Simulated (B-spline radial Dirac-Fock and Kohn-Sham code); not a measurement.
**Anomalous scattering factors of Sg, 531.5 eV to 7.41 keV**

Method: the dispersion relation over Dirac-Hartree-Slater subshell photoionisation cross sections, with the Kissel-Pratt high-energy constant (isolated atom, no bound-bound lines or fine structure). Computed with a B-spline atomic structure program. The forward scattering factor is f₀ + f′ + i f″.

Edges near this range: M1 8699.2 eV, M2 8263.7 eV, M3 6339.1 eV, M4 5644.8 eV, M5 5292.6 eV, N1 2413.6 eV, N2 2202.9 eV, N3 1664.2 eV, N4 1330.6 eV, N5 1238.3 eV, N6 797.8 eV, N7 771.0 eV, O1 590.8 eV, O2 499.1 eV.

```
hν (eV)  λ (Å)   f′ (e)  f″ (e)
  531.5  23.33  -72.945   8.922
  532.3  23.29  -72.948   8.932
  532.8  23.27  -72.950   8.938
    588  21.09  -73.858   9.337
  700.5  17.70  -77.656   9.773
   1000  12.40  -70.238  56.706
 1253.6  9.890  -54.390  48.859
   1343  9.232  -48.774  49.939
 1486.9  8.338  -39.019  47.434
   2000  6.199  -25.536  37.139
   2780  4.460  -19.366  25.834
 2984.4  4.154  -18.804  23.659
   3850  3.220  -18.887  17.034
   4000  3.100  -19.214  16.190
   4160  2.980  -19.667  15.364
 4510.9  2.749  -21.135  13.775
 5414.7  2.290  -31.211  23.467
   6000  2.066        ?       ?
   6099  2.033  -20.356  27.393
 6403.9  1.936  -18.932  29.644
 6930.3  1.789  -12.737  26.300
   7410  1.673  -10.399  23.699
```

Question: What are f′ and f″ at 6000 eV?

Answer: f′ = -21.337 and f″ = 28.129 electrons. By the optical theorem f″ corresponds to a photoabsorption cross section 2 rₑ λ f″ = 328000 b.
